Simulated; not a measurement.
A set of 12 reactions (ligand exchange), with CCSD(T)/CBS values in kJ/mol:

```tsv
reaction	ΔE
`[SiH3][N]([SiH3])[GeH3]` + `CC#CS` → `CC#C[S][GeH3]` + `[SiH3]N[SiH3]`	-34.4
`[PH2][SnH2][SH]` + `OB(F)F` → `FB(F)OP` + `[SH][SnH3]`	73.9
`C[S][Mg][NH2]` + HBr → `[NH2][Mg][Br]` + CH₃SH	-96.1
`FBC1(F)C=N1` + `OBO` → `OBOBF` + `FC1C=N1`	-109.6
`[MgH][N]([SiH3])[SiH3]` + CH₃SH → `C[S][MgH]` + `[SiH3]N[SiH3]`	-10.6
`[CH3][Sn][CH3]` + HBr → `[CH3][Sn][Br]` + CH₄	-188.8
`CS[Si]O` + HBr → `O[Si]Br` + CH₃SH	-36.8
`[OH][Ga]([Cl])[O][SiH3]` + H₂S → `[OH][Ga]([SH])[O][SiH3]` + HCl	21.7
`[SiH3][GaH][Cl]` + `N[SiH3]` → `[SiH3][NH][GaH][SiH3]` + HCl	60.4
`CS[Si]O` + `CC(C)(C)O` → `CC(C)(C)O[Si]O` + CH₃SH	-39.1
`[SiH3][O][In]([Cl])[Cl]` + HCl → `[Cl][In]([Cl])[Cl]` + `O[SiH3]`	-64.6
`OBC(F)S` + `[SiH3]N[SiH3]` → `OBN([SiH3])[SiH3]` + `FCS`	-102.9
```

Gas-phase electronic energies from the program, PBE0-D4/def2-TZVP geometries. CCSD(T)/CBS is the MP2 limit (def2-TZVPP, def2-QZVPP) plus CCSD(T) − MP2 in def2-TZVPP, frozen cores. This one scheme is used for every species. Functionals use def2-TZVPP. B3LYP here is the variant with VWN-RPA as its local correlation; programs differ in this. Elements past krypton have def2 core potentials. For Br, Ga, Ge, In, Mg, Sn outer-core shells are correlated without core-valence functions, which leaves a few kJ/mol of doubt a bond. Scalar relativity is left out up to krypton. One conformer a species, not always the lowest.

Q: Give the mean, mean absolute and largest difference (level minus CCSD(T)/CBS, kJ/mol) for: PBE-D4, r2SCAN-D4, B3LYP-D4, ωB97X-V, ωB97M-V, B2PLYP, PBE, PBE0, B3LYP, HF/def2-TZVPP, CCSD/def2-TZVPP, HF/def2-QZVPP, MP2/def2-QZVPP, HF/CBS(def2). (An estimate is asked.)

A: The calculation gave: 
| level | mean | mean absolute | largest |
| --- | --- | --- | --- |
| PBE-D4 | 1.5 | 6.8 | 12.8 |
| r2SCAN-D4 | -1.0 | 4.6 | 9.1 |
| B3LYP-D4 | -2.6 | 4.5 | -8.7 |
| ωB97X-V | -2.1 | 4.9 | -13.2 |
| ωB97M-V | -2.2 | 4.7 | -11.5 |
| B2PLYP | -2.5 | 4.9 | -9.3 |
| PBE | 0.9 | 7.7 | 15.6 |
| PBE0 | -0.9 | 6.8 | -14.7 |
| B3LYP | -3.5 | 7.8 | 15.0 |
| HF/def2-TZVPP | -9.2 | 16.8 | 28.1 |
| CCSD/def2-TZVPP | -1.1 | 3.8 | -9.7 |
| HF/def2-QZVPP | -9.2 | 16.8 | -28.8 |
| MP2/def2-QZVPP | -0.3 | 1.3 | 4.2 |
| HF/CBS(def2) | -9.2 | 16.8 | -29.1 |

The largest T1 diagnostic in the set is 0.014, for `CS[Si]O` (customary mark 0.02).

CCSD(T)/CBS is a level of theory with its own doubt, and the functionals carry their triple-zeta basis error, so these figures describe this set and don't rank the functionals.

Wall-clock times of runs on species here (2 to 17 atoms): PBE-D4/def2-TZVPP single point (38 runs), 0.2 to 15 s each on 2 to 4 threads, plus one NVIDIA H100 GPU for one of the runs; B97M-V/def2-TZVPP single point (32 runs), 0.55 to 22 s each on 2 to 4 threads, plus one NVIDIA H100 GPU for one of the runs; CCSD(T)/def2-QZVPP single point (12 runs), 0.95 to 68 s each on 2 to 4 threads, plus one NVIDIA H100 GPU for 5 of the runs; PBE0-D4/def2-TZVP vibrational analysis (30 runs), 1.5 s to 4 min each on 2 to 4 threads. They ran on various AMD EPYC, Arm Neoverse and Intel Xeon processors (where recorded). Some hosts and some GPUs were shared, so the times are rough. The program was a development build.
